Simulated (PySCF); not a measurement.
Species: In(SMe2)Cl3, C2H6Cl3InS.
Structure used (PBE0-D3(BJ)/def2-SVP), in Å, numbered top down from 1:
```
atom  x, y, z in Å
In1    0.656    0.721   -1.817
S2     0.387    0.617    0.799
C3     0.874   -1.106    1.041
C4    -1.418    0.509    0.826
H5     0.369   -1.744    0.302
H6     0.638   -1.412    2.068
H7     1.960   -1.145    0.880
H8    -1.757   -0.251    0.108
H9    -1.755    0.279    1.846
H10   -1.789    1.497    0.521
Cl11   2.972    0.530   -2.098
Cl12  -0.524    2.705   -2.215
Cl13  -0.583   -1.252   -2.237
```

Computed, not measured: PySCF 2.14.0, density-fitted response routines, TDDFT wB97X-D/def2-SVPD, vertical, gas phase, core orbitals frozen in the response, def2 core potentials past Kr. Spin–orbit coupling is left out.

Ground-to-excited transition dipoles (e·a0, same axes as the geometry; the sign carries no meaning), for the states with f of 0.002 or more among the lowest 9:

```tsv
state	E (eV)	μx	μy	μz
S2	5.758	0.027	0.075	0.750
S3	5.841	0.111	-0.110	-0.066
S4	5.886	-0.316	-0.619	0.140
S5	5.966	-0.209	0.253	-0.639
S6	5.975	-0.591	0.189	0.382
S7	6.579	0.043	0.002	-0.420
S9	7.395	0.501	0.823	-0.042
```

(1) What oscillator strength does each state have?

(2) Which bond between heavy atoms lies closest to the direction of the S9 transition dipole?

(3) What angle do the transition dipoles of S4 and S9 make?

Answers

(1) f = (2/3) ΔE |μ|² with ΔE in hartree (27.2114 eV).

```tsv
state	|μ|² (au)	|μ| (D)	f
S2	0.568	1.92	0.080
S3	0.029	0.43	0.004
S4	0.503	1.80	0.072
S5	0.516	1.83	0.075
S6	0.531	1.85	0.078
S7	0.178	1.07	0.029
S9	0.931	2.45	0.169
```

(2) In1–Cl13, at 13° from it; next S2–C3 at 47°.

(3) |cos θ| = |μa·μb| / (|μa| |μb|) = 0.99, so θ ≈ 10° (taken between 0 and 90°, since the signs are arbitrary).

The vertical ionisation energy (ΔSCF) is 10.50 eV, 3.11 eV above S9.

Time and hardware: the TDDFT wB97X-D/def2-SVPD run behind this (13 atoms in its input) took 5.1 min of wall time on one thread of Intel Xeon Platinum 8375C, with a peak memory of 1.3 GiB. The host was shared with other jobs.
